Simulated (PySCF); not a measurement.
Finite-field polarisability of Kr⁺ (krypton, charge +1)

[Ar] 3d10 4s2 4p5, 2P determinant. All numbers are calculated (PySCF 2.14, scalar relativity by spin-free X2C-1e, in x2c-TZVPPall with one added diffuse shell each of s, p, d type (7s6p5d1f, 57 functions)). Frozen: [Ar] 3d10. Energy changes in a uniform field (μhartree):

```json
{"axis": "x", "F (au)": "0.0044", "HF": "-98.504", "MP2": "-98.365", "CCSD": "-98.144", "CCSD(T)": "-98.170"}
{"axis": "x", "F (au)": "0.0088", "HF": "-394.049", "MP2": "-393.496", "CCSD": "-392.614", "CCSD(T)": "-392.718"}
{"axis": "y", "F (au)": "0.0043", "HF": "-99.277", "MP2": "-99.546", "CCSD": "-99.331", "CCSD(T)": "-99.444"}
{"axis": "y", "F (au)": "0.0086", "HF": "-397.177", "MP2": "-398.260", "CCSD": "-397.401", "CCSD(T)": "-397.854"}
```

By symmetry the remaining axis equals y.

**Question.** Derive α along x at CCSD(T) from the two fields.

**Answer.** With ΔE = −αF²/2 − γF⁴/24, α = −(16 ΔE(F) − ΔE(2F))/(6F²) = 10.14 bohr³.

**Question.** And the mean polarisability at each level?

**Answer.** The components xx, yy, zz at CCSD(T) are 10.14, 10.76, 10.76, the third axis being equal by symmetry to one of the two computed. Means: HF 10.55, MP2 10.57, CCSD 10.54, CCSD(T) 10.55 bohr³.
